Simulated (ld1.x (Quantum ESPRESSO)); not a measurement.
Pseudopotential generation for plutonium: TM, LDA (PZ), scalar-relativistic.

```
Element                 : plutonium
Generator               : ld1.x (Quantum ESPRESSO) 7.5
Type                    : norm-conserving Troullier–Martins (Kleinman–Bylander form)
Functional              : LDA (PZ)
Relativity              : scalar-relativistic
Frozen core             : [Xe] 4f14 5d10
Valence charge          : 16
Reference configuration : 5f6 6s2 6p6 6d0 7s0.5 7p0 (charge +1.5)
Partial waves           : 6s (bound): rc 1.65 bohr; 6p (bound): rc 1.85 bohr; 6d (bound, empty): rc 4.20 bohr; 5f (bound): rc 1.40 bohr
Local potential         : all-electron potential smoothed inside 1.85 bohr (lloc = -1)
Core correction         : Bessel-smoothed model core, default radius (core density twice the valence density)
```

Occupied shells without a wave of their own: 7s. They enter only through the test configuration that unscreens the potential, and ld1.x also counts them in the model core charge.

Poles of the logarithmic derivatives, all-electron (AE) and pseudo (PS). s: poles at -0.5, 2.4 (AE) and -0.6, 0.6, 2.6 (PS) Ry. p: poles at -2.4, 0.2, 3.4 (AE) and -2.4, 0.2, 2.9 (PS) Ry. d: poles at -0.6, 1.5 (AE) and -0.6, 1.6, 4.4 (PS) Ry. f: poles at -0.9, 0.9, 3.6 (AE) and -0.9, 0.9, 3.7 (PS) Ry. Test radius 4.54 bohr.

- Cutoffs needed: 120 Ry and 140 Ry (the cutoffs (Ry, on a coarse ladder) from which the occupation-weighted sum of valence levels, in a spherical-Bessel basis at the reference potential, stays within 10 and 1 mRy of its value at 400 Ry)
- Ghost test: no extra level below or beside the all-electron valence levels (s, p, d, f tested) (spherical-Bessel basis up to 400 Ry, 20 bohr box)
- Configuration tests: 1 of 9 tests not solved or not reliable; not counted: 5f6 6s2 6p6 6d0 7s1 7p1 (solver errors, printed error -9.5 eV)

The potential misses its own reference levels by up to 0.4 eV. ld1.x takes every shell without a wave as core, so the model core holds the 7s electrons as well and exchange and correlation see them twice. This cancels in the reference configuration, but the file is broken for other ones, and its errors say nothing about a proper core correction.

The run behind this took 4 s of wall time on one thread (processor not recorded).
